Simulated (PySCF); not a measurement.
PySCF input file for C5H12Si, SMILES CCC/C=C\[SiH3], PBE0/def2-TZVP. Geometry: PBE-D3(BJ)/def2-SVP. The structure was generated by enumeration; whether it is a known compound was not checked. The values are those of a single conformer.

```python
import numpy as np
from pyscf import gto, scf, dft, lo
from pyscf.data import radii

mol = gto.M(
    atom='''
    C    -2.87783092   -0.93635108    0.44175620
    C    -1.71191839   -0.95360923   -0.54839578
    C    -0.91425705    0.36686697   -0.62289659
    C    -0.24898169    0.75114701    0.66916274
    C     1.08069415    0.71002905    0.91656830
    Si    2.40049396    0.17844062   -0.31762852
    H    -2.53216270   -0.79374812    1.48589755
    H    -3.44403141   -1.88883297    0.41081947
    H    -3.59130176   -0.11678827    0.21236309
    H    -1.00998675   -1.77582075   -0.28958095
    H    -2.09394820   -1.18388014   -1.56617264
    H    -1.60787478    1.18315222   -0.92901502
    H    -0.15529068    0.28520700   -1.43075356
    H    -0.92752003    1.07465132    1.48171596
    H     1.42299543    1.00849022    1.92415661
    H     3.73772205    0.16174959    0.37159316
    H     2.13728800   -1.20018699   -0.86839106
    H     2.49095901    1.11934163   -1.49300256
    ''',
    basis='def2-TZVP',
    charge=0,
    spin=0,
    max_memory=1600,
    verbose=4,
)
mf = dft.RKS(mol, xc='pbe0').density_fit(auxbasis='def2-universal-jkfit')
mf.grids.level = 3
mf.conv_tol = 1e-10
mf.max_cycle = 100
mf.kernel()
mf.analyze()

# [left out here: the lines that compute and print the populations, bond orders and multipoles]
```

Output:

```
PySCF version 2.14.0

[INPUT] verbose = 4
[INPUT] num. atoms = 18
[INPUT] num. electrons = 56
[INPUT] charge = 0
[INPUT] spin (= nelec alpha-beta = 2S) = 0
[INPUT] symmetry False subgroup None
[INPUT] Mole.unit = angstrom
[INPUT] Symbol           X                Y                Z      unit          X                Y                Z       unit  Magmom
[INPUT]  1 C     -2.877830920000  -0.936351080000   0.441756200000 AA   -5.438312271605  -1.769447097641   0.834798231829 Bohr   0.0
[INPUT]  2 C     -1.711918390000  -0.953609230000  -0.548395780000 AA   -3.235056904706  -1.802060274557  -1.036317832067 Bohr   0.0
[INPUT]  3 C     -0.914257050000   0.366866970000  -0.622896590000 AA   -1.727695431953   0.693278097449  -1.177103959025 Bohr   0.0
[INPUT]  4 C     -0.248981690000   0.751147010000   0.669162740000 AA   -0.470507204131   1.419462128186   1.264534311364 Bohr   0.0
[INPUT]  5 C      1.080694150000   0.710029050000   0.916568300000 AA    2.042215967920   1.341760444985   1.732063061458 Bohr   0.0
[INPUT]  6 Si     2.400493960000   0.178440620000  -0.317628520000 AA    4.536276148073   0.337203901298  -0.600230912151 Bohr   0.0
[INPUT]  7 H     -2.532162700000  -0.793748120000   1.485897550000 AA   -4.785094005839  -1.499966558688   2.807939418662 Bohr   0.0
[INPUT]  8 H     -3.444031410000  -1.888832970000   0.410819470000 AA   -6.508276129300  -3.569377008349   0.776336284939 Bohr   0.0
[INPUT]  9 H     -3.591301760000  -0.116788270000   0.212363090000 AA   -6.786576757068  -0.220697844862   0.401308079066 Bohr   0.0
[INPUT] 10 H     -1.009986750000  -1.775820750000  -0.289580950000 AA   -1.908598346940  -3.355814863820  -0.547228686391 Bohr   0.0
[INPUT] 11 H     -2.093948200000  -1.183880140000  -1.566172640000 AA   -3.956988617026  -2.237209228912  -2.959637353387 Bohr   0.0
[INPUT] 12 H     -1.607874780000   1.183152220000  -0.929015020000 AA   -3.038442976795   2.235833659471  -1.755583953407 Bohr   0.0
[INPUT] 13 H     -0.155290680000   0.285207000000  -1.430753560000 AA   -0.293456854897   0.538963118809  -2.703732380146 Bohr   0.0
[INPUT] 14 H     -0.927520030000   1.074651320000   1.481715960000 AA   -1.752758831748   2.030796674202   2.800037358797 Bohr   0.0
[INPUT] 15 H      1.422995430000   1.008490220000   1.924156610000 AA    2.689071639208   1.905770315102   3.636129013672 Bohr   0.0
[INPUT] 16 H      3.737722050000   0.161749590000   0.371593160000 AA    7.063271004248   0.305662425861   0.702209302162 Bohr   0.0
[INPUT] 17 H      2.137288000000  -1.200186990000  -0.868391060000 AA    4.038888969319  -2.268024709366  -1.641021272421 Bohr   0.0
[INPUT] 18 H      2.490959010000   1.119341630000  -1.493002560000 AA    4.707230316418   2.115249120524  -2.821365941675 Bohr   0.0

nuclear repulsion = 280.676547962843
number of shells = 116
number of NR pGTOs = 389
number of NR cGTOs = 264
basis = def2-TZVP
ecp = {}


[settings echo left out]
init E= -487.003012647357
  HOMO = -0.304123214067783  LUMO = -0.0933350647790192  gap/eV = 5.73584
cycle= 1 E= -486.883680059668  delta_E= 0.119  |g|= 0.393  |ddm|= 2.91
  HOMO = -0.216640228162991  LUMO = 0.0151326230782729  gap/eV = 6.30686
cycle= 2 E= -486.874395863414  delta_E= 0.00928  |g|= 0.433  |ddm|= 0.655
  HOMO = -0.275804018954521  LUMO = -0.023950598118649  gap/eV = 6.85328
cycle= 3 E= -486.924607782734  delta_E= -0.0502  |g|= 0.0337  |ddm|= 0.384
  HOMO = -0.272051863146363  LUMO = -0.0203262800091011  gap/eV = 6.84980
cycle= 4 E= -486.9248319556  delta_E= -0.000224  |g|= 0.0175  |ddm|= 0.0403
  HOMO = -0.272972449852535  LUMO = -0.0210053350374544  gap/eV = 6.85637
cycle= 5 E= -486.92489096992  delta_E= -5.9e-05  |g|= 0.00901  |ddm|= 0.0171
  HOMO = -0.2731125510672  LUMO = -0.0212088176607281  gap/eV = 6.85465
cycle= 6 E= -486.924911693077  delta_E= -2.07e-05  |g|= 0.00148  |ddm|= 0.00673
  HOMO = -0.272973946467687  LUMO = -0.0210719316128163  gap/eV = 6.85460
cycle= 7 E= -486.924912219777  delta_E= -5.27e-07  |g|= 0.00037  |ddm|= 0.00127
  HOMO = -0.272990508930739  LUMO = -0.0210770208339213  gap/eV = 6.85492
cycle= 8 E= -486.924912252039  delta_E= -3.23e-08  |g|= 7.66e-05  |ddm|= 0.000309
  HOMO = -0.272985301497208  LUMO = -0.0210741296145791  gap/eV = 6.85485
cycle= 9 E= -486.924912253741  delta_E= -1.7e-09  |g|= 1.49e-05  |ddm|= 8.97e-05
  HOMO = -0.272986626479614  LUMO = -0.0210751457156171  gap/eV = 6.85486
cycle= 10 E= -486.924912253793  delta_E= -5.24e-11  |g|= 6.12e-06  |ddm|= 1.94e-05
  HOMO = -0.272985898368095  LUMO = -0.0210744254020803  gap/eV = 6.85486
Extra cycle  E= -486.924912253793  delta_E= 1.14e-13  |g|= 7.42e-06  |ddm|= 9.76e-06
converged SCF energy = -486.924912253793
**** SCF Summaries ****
Total Energy =                        -486.924912253793252
Nuclear Repulsion Energy =             280.676547962843131
One-electron Energy =                -1222.616555185609514
Two-electron Energy =                  455.015094968973131
Two-electron Coulomb Energy =          507.101230763970818
[...]
pop of  3 C 4f+2          0.00035
pop of  3 C 4f+3          0.00041
pop of  4 C 1s            1.99991
pop of  4 C 2s            1.06771
pop of  4 C 3s            0.00253
pop of  4 C 4s            0.00163
pop of  4 C 5s            0.00016
pop of  4 C 2px           1.10106
pop of  4 C 2py           1.05262
pop of  4 C 2pz           1.13080
pop of  4 C 3px           0.00300
pop of  4 C 3py           0.00531
pop of  4 C 3pz           0.00254
pop of  4 C 4px           0.00119
pop of  4 C 4py           0.00042
pop of  4 C 4pz           0.00052
pop of  4 C 3dxy          0.00050
pop of  4 C 3dyz          0.00077
pop of  4 C 3dz^2         0.00077
pop of  4 C 3dxz          0.00132
pop of  4 C 3dx2-y2       0.00181
pop of  4 C 4dxy          0.00029
pop of  4 C 4dyz          0.00010
pop of  4 C 4dz^2         0.00040
pop of  4 C 4dxz          0.00039
pop of  4 C 4dx2-y2       0.00016
pop of  4 C 4f-3          0.00024
pop of  4 C 4f-2          0.00022
pop of  4 C 4f-1          0.00023
pop of  4 C 4f+0          0.00028
pop of  4 C 4f+1          0.00046
pop of  4 C 4f+2          0.00045
pop of  4 C 4f+3          0.00047
pop of  5 Si 1s           1.99999
pop of  5 Si 2s           1.99972
pop of  5 Si 3s           1.08016
pop of  5 Si 4s           0.00302
pop of  5 Si 5s           0.00017
pop of  5 Si 2px          1.99988
pop of  5 Si 2py          1.99988
pop of  5 Si 2pz          1.99988
pop of  5 Si 3px          0.78491
pop of  5 Si 3py          0.83509
pop of  5 Si 3pz          0.79596
pop of  5 Si 4px          0.00647
pop of  5 Si 4py          0.00815
pop of  5 Si 4pz          0.00785
pop of  5 Si 5px          0.00077
pop of  5 Si 5py          0.00032
pop of  5 Si 5pz          0.00054
pop of  5 Si 6px          0.00005
pop of  5 Si 6py          0.00003
pop of  5 Si 6pz          0.00004
pop of  5 Si 3dxy         0.00376
pop of  5 Si 3dyz         0.00790
pop of  5 Si 3dz^2        0.00236
pop of  5 Si 3dxz         0.00690
pop of  5 Si 3dx2-y2      0.00739
pop of  5 Si 4dxy         0.00022
pop of  5 Si 4dyz         0.00177
pop of  5 Si 4dz^2        0.00097
pop of  5 Si 4dxz         0.00164
pop of  5 Si 4dx2-y2      0.00235
pop of  5 Si 4f-3         0.00014
pop of  5 Si 4f-2         0.00016
pop of  5 Si 4f-1         0.00031
pop of  5 Si 4f+0         0.00007
pop of  5 Si 4f+1         0.00008
pop of  5 Si 4f+2         0.00105
pop of  5 Si 4f+3         0.00014
pop of  6 H 1s            0.88500
pop of  6 H 2s            0.00348
pop of  6 H 3s            0.00198
pop of  6 H 2px           0.00010
pop of  6 H 2py           0.00006
pop of  6 H 2pz           0.00068
pop of  7 H 1s            0.87883
pop of  7 H 2s            0.00376
pop of  7 H 3s            0.00201
pop of  7 H 2px           0.00023
pop of  7 H 2py           0.00050
pop of  7 H 2pz           0.00005
pop of  8 H 1s            0.88795
pop of  8 H 2s            0.00348
pop of  8 H 3s            0.00198
pop of  8 H 2px           0.00036
pop of  8 H 2py           0.00038
pop of  8 H 2pz           0.00007
pop of  9 H 1s            0.88690
pop of  9 H 2s            0.00373
pop of  9 H 3s            0.00214
pop of  9 H 2px           0.00034
pop of  9 H 2py           0.00044
pop of  9 H 2pz           0.00008
pop of  10 H 1s           0.88799
pop of  10 H 2s           0.00376
pop of  10 H 3s           0.00205
pop of  10 H 2px          0.00014
pop of  10 H 2py          0.00010
pop of  10 H 2pz          0.00062
pop of  11 H 1s           0.88189
pop of  11 H 2s           0.00372
pop of  11 H 3s           0.00214
pop of  11 H 2px          0.00030
pop of  11 H 2py          0.00044
pop of  11 H 2pz          0.00015
pop of  12 H 1s           0.88553
pop of  12 H 2s           0.00359
pop of  12 H 3s           0.00195
pop of  12 H 2px          0.00026
pop of  12 H 2py          0.00008
pop of  12 H 2pz          0.00055
pop of  13 H 1s           0.88085
pop of  13 H 2s           0.00444
pop of  13 H 3s           0.00234
pop of  13 H 2px          0.00034
pop of  13 H 2py          0.00026
pop of  13 H 2pz          0.00055
pop of  14 H 1s           0.86724
pop of  14 H 2s           0.00448
pop of  14 H 3s           0.00223
pop of  14 H 2px          0.00011
pop of  14 H 2py          0.00025
pop of  14 H 2pz          0.00063
pop of  15 H 1s           1.08017
pop of  15 H 2s           0.00295
pop of  15 H 3s           0.00046
pop of  15 H 2px          0.00263
pop of  15 H 2py          0.00002
pop of  15 H 2pz          0.00071
pop of  16 H 1s           1.08524
pop of  16 H 2s           0.00266
pop of  16 H 3s           0.00077
pop of  16 H 2px          0.00020
pop of  16 H 2py          0.00289
pop of  16 H 2pz          0.00045
pop of  17 H 1s           1.08382
pop of  17 H 2s           0.00278
pop of  17 H 3s           0.00079
pop of  17 H 2px          0.00007
pop of  17 H 2py          0.00143
pop of  17 H 2pz          0.00205
 [note: PySCF takes these on meta-Lowdin orbitals]
 ** Mulliken atomic charges  **
charge of    0C =     -0.33663
charge of    1C =     -0.18166
charge of    2C =     -0.20015
charge of    3C =     -0.06962
charge of    4C =     -0.37827
charge of    5Si =      0.43991
charge of    6H =      0.10871
charge of    7H =      0.11461
charge of    8H =      0.10578
charge of    9H =      0.10637
charge of   10H =      0.10533
charge of   11H =      0.11137
charge of   12H =      0.10804
charge of   13H =      0.11122
charge of   14H =      0.12507
charge of   15H =     -0.08695
charge of   16H =     -0.09220
charge of   17H =     -0.09094
Dipole moment(X, Y, Z, Debye): -1.24659,  0.00473,  0.20349
Mulliken charges [-0.4051 -0.1627 -0.1564 -0.1721 -0.2455  0.1341  0.1262  0.1298  0.1169
  0.1106  0.1079  0.1107  0.1249  0.126   0.125  -0.0271 -0.0219 -0.0214] spin [0. 0. 0. 0. 0. 0. 0. 0. 0. 0. 0. 0. 0. 0. 0. 0. 0. 0.]
lowdin charges [-0.3261 -0.2931 -0.2608 -0.177  -0.3165  0.2382  0.1222  0.1243  0.1225
  0.1411  0.1388  0.1482  0.1487  0.1441  0.1438 -0.0328 -0.0331 -0.0326] spin [0. 0. 0. 0. 0. 0. 0. 0. 0. 0. 0. 0. 0. 0. 0. 0. 0. 0.]
meta_lowdin charges [-0.3366 -0.1817 -0.2002 -0.0696 -0.3783  0.4399  0.1087  0.1146  0.1058
  0.1064  0.1053  0.1114  0.108   0.1112  0.1251 -0.0869 -0.0922 -0.0909] spin [0. 0. 0. 0. 0. 0. 0. 0. 0. 0. 0. 0. 0. 0. 0. 0. 0. 0.]
IAO charges [-0.4185 -0.2425 -0.2578 -0.0983 -0.4566  0.579   0.1363  0.1435  0.1337
  0.1354  0.1343  0.14    0.1345  0.1393  0.1541 -0.114  -0.1219 -0.1206] spin [0. 0. 0. 0. 0. 0. 0. 0. 0. 0. 0. 0. 0. 0. 0. 0. 0. 0.]
bond order C1-C2: Mayer 1.009, Wiberg (Lowdin) 1.300
bond order C1-C3: Mayer 0.001, Wiberg (Lowdin) 0.137
bond order C2-C3: Mayer 0.987, Wiberg (Lowdin) 1.202
bond order C2-C4: Mayer 0.012, Wiberg (Lowdin) 0.143
bond order C3-C4: Mayer 0.975, Wiberg (Lowdin) 1.234
bond order C3-C5: Mayer 0.014, Wiberg (Lowdin) 0.213
bond order C4-C5: Mayer 1.945, Wiberg (Lowdin) 2.066
bond order C4-Si6: Mayer 0.079, Wiberg (Lowdin) 0.245
bond order C5-Si6: Mayer 0.990, Wiberg (Lowdin) 1.163
bond order C1-H7: Mayer 0.970, Wiberg (Lowdin) 0.905
bond order C1-H8: Mayer 0.969, Wiberg (Lowdin) 0.906
bond order C1-H9: Mayer 0.969, Wiberg (Lowdin) 0.906
bond order C2-H10: Mayer 0.956, Wiberg (Lowdin) 0.846
bond order C2-H11: Mayer 0.957, Wiberg (Lowdin) 0.846
bond order C3-H12: Mayer 0.951, Wiberg (Lowdin) 0.827
bond order C3-H13: Mayer 0.953, Wiberg (Lowdin) 0.821
bond order C4-H14: Mayer 0.944, Wiberg (Lowdin) 0.824
bond order C5-H14: Mayer 0.007, Wiberg (Lowdin) 0.110
bond order C4-H15: Mayer 0.002, Wiberg (Lowdin) 0.118
bond order C5-H15: Mayer 0.931, Wiberg (Lowdin) 0.837
bond order Si6-H16: Mayer 0.959, Wiberg (Lowdin) 0.952
bond order Si6-H17: Mayer 0.944, Wiberg (Lowdin) 0.951
bond order Si6-H18: Mayer 0.943, Wiberg (Lowdin) 0.951
dipole / D [-1.2466  0.0047  0.2035] traceless quadrupole (Buckingham) / D A [[-0.9286 -0.2883  1.7861]
 [-0.2883 -0.9621  1.2918]
 [ 1.7861  1.2918  1.8907]]
ESP charges [-0.443   0.1144 -0.0014 -0.1871 -0.2675  0.1901  0.1159  0.1138  0.1108
  0.0363  0.0035  0.0622  0.0242  0.1316  0.1522 -0.0517 -0.0553 -0.0488]
```

The calculation finished and met its thresholds.

Cost: very roughly 50 core-seconds.
